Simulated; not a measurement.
All-electron atom: the magnesium ion Mg2+ in [Ne].

Method: scalar-relativistic Kohn-Sham, LDA (Slater exchange, VWN5 correlation), spin-polarised, spherical densities, finite nucleus; Fermi nuclear charge, rms radius 3.057 fm; computed with a radial shooting solver on a logarithmic mesh with Libxc functionals.

Energy parts (hartree):
part                      energy
total                 -198.61102
kinetic                198.63123
electron-nucleus      -469.91558
Hartree                 87.76866
exchange-correlation   -15.09533

Orbitals (lengths in bohr, moments of r in powers of bohr; <r^-3> diverges for s and p1/2; r(max) is where P^2 peaks; r(90%) holds 90 % of the orbital's charge):
| orbital | occ. | eigenvalue (hartree) | r(90%) | <r^-3> | <r^2> | r(max) |
|---|---|---|---|---|---|---|
| 1s | 2 | -46.81794 | 0.234 | - | 0.02317 | 0.08538 |
| 2s | 2 | -3.65539 | 1.11 | - | 0.5864 | 0.5481 |
| 2p | 6 | -2.45662 | 1.17 | 25.85 | 0.5986 | 0.4765 |

The highest occupied level is 2p at -66.848 eV. Summed over all electrons, <r^2> = 4.811 bohr^2, which gives a Langevin (diamagnetic) susceptibility term of -3.81 x 10^-6 cm^3/mol.

Cost: the calculation behind this took 0.08 s (wall time) on one thread (processor not recorded).
